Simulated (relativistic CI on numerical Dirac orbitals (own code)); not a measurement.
## Cn⁵⁷⁺: q coefficients and field-shift factors

These numbers are calculated, not measured: Dirac-Coulomb-Breit CI, orbitals from a KLI potential per configuration, derivatives by finite differences, unscaled Slater integrals, QED left out (own radial code, finite nucleus).

Configurations in the expansion (outside the closed core [Ar] 3d10 4p6 4d10): 4s2.4f9, 4s.4f10, 4f11, 4f10.5s, 4f9.5s2. Levels of other configurations are missing.

With x = (α/α₀)² − 1 an excitation energy changes as ω = ω₀ + qx; K = 2q/ω₀ is the relative enhancement. Terms are leading LS components, so labels can repeat. The field-shift factor is F = δν/δ⟨r²⟩ for the transition from the lowest level.

Lowest level 4s2.4f9 4I°_15/2.

| Level | ω₀ (cm⁻¹) | q (cm⁻¹) | F (GHz/fm²) |
| --- | --- | --- | --- |
| 4s2.4f9 4F°_9/2 | 46024 | 4171 | 4.02 |
| 4s2.4f9 4G°_11/2 | 64415 | 9282 | 7.23 |
| 4s2.4f9 2P°_3/2 | 82165 | 5307 | 6.68 |
| 4s2.4f9 2D°_5/2 | 143043 | 15880 | 14.7 |
| 4s2.4f9 2F°_7/2 | 171016 | 32860 | 21.9 |
| 4s2.4f9 6H°_13/2 | 296048 | 304100 | 118 |
| 4s2.4f9 6H°_15/2 | 304117 | 290500 | 115 |
| 4s2.4f9 6F°_11/2 | 328425 | 308000 | 122 |
| 4s2.4f9 4F°_7/2 | 335172 | 305000 | 121 |
| 4s2.4f9 6F°_9/2 | 339856 | 308000 | 123 |
| 4s2.4f9 4K°_17/2 | 341469 | 286300 | 118 |
| 4s2.4f9 4M°_21/2 | 346462 | 280900 | 117 |
| 4s2.4f9 4L°_19/2 | 350346 | 283300 | 118 |
| 4s2.4f9 4D°_1/2 | 358689 | 306000 | 123 |
| 4s2.4f9 4D°_5/2 | 366414 | 308300 | 124 |
| 4s2.4f9 4H°_13/2 | 382893 | 295300 | 123 |
| 4s2.4f9 2I°_11/2 | 389559 | 296500 | 123 |
| 4s2.4f9 2H°_9/2 | 393590 | 299400 | 124 |
| 4s2.4f9 2K°_15/2 | 404193 | 290000 | 123 |
| 4s2.4f9 4G°_5/2 | 404859 | 314900 | 129 |
| 4s2.4f9 4P°_3/2 | 408539 | 303800 | 126 |
| 4s2.4f9 2H°_9/2 | 416918 | 296700 | 125 |
| 4s2.4f9 2F°_7/2 | 419003 | 299100 | 126 |

At this charge energies of transitions that change n are usually good to better than 1 %, and those within a shell (Δn = 0) to a few per cent.

Which transition from the lowest level has the largest |K|?

4s2.4f9 6H°_13/2 at 296048 cm⁻¹, K = 2.05.
